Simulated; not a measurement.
All-electron atom: U82+ in [Ne].

Calculated with a radial shooting solver on a logarithmic mesh with Libxc functionals: Dirac Kohn-Sham, LDA (Slater exchange, Perdew-Wang correlation), spin-unpolarised, spherical densities, finite nucleus; Fermi nuclear charge, rms radius 5.8571 fm.

Energy parts (eV):
part                       energy
total                  -494105.63
kinetic                 639910.06
electron-nucleus      -1158848.03
Hartree                  29538.37
exchange-correlation     -4706.04

Orbitals (lengths in bohr, moments of r in powers of bohr; r(max) is where P^2 peaks; r(90%) holds 90 % of the orbital's charge):
| orbital | occ. | eigenvalue (eV) | r(90%) | r(max) |
|---|---|---|---|---|
| 1s1/2 | 2 | -124162.3 | 0.0253 | 0.008133 |
| 2s1/2 | 2 | -29654.60 | 0.0881 | 0.04824 |
| 2p1/2 | 2 | -29050.89 | 0.0761 | 0.03431 |
| 2p3/2 | 4 | -25097.27 | 0.0889 | 0.04306 |

The highest occupied level is 2p3/2 at -25097 eV. Summed over all electrons, <r^2> = 0.02778 bohr^2, which gives a Langevin (diamagnetic) susceptibility term of -0.022 x 10^-6 cm^3/mol. The density falls to 0.001 e/bohr^3 at r = 0.26 bohr. The electron density at the nucleus is 5.84e+06 e/bohr^3.

Time and hardware: the run behind this took 0.03 s of wall time on one thread (processor not recorded).
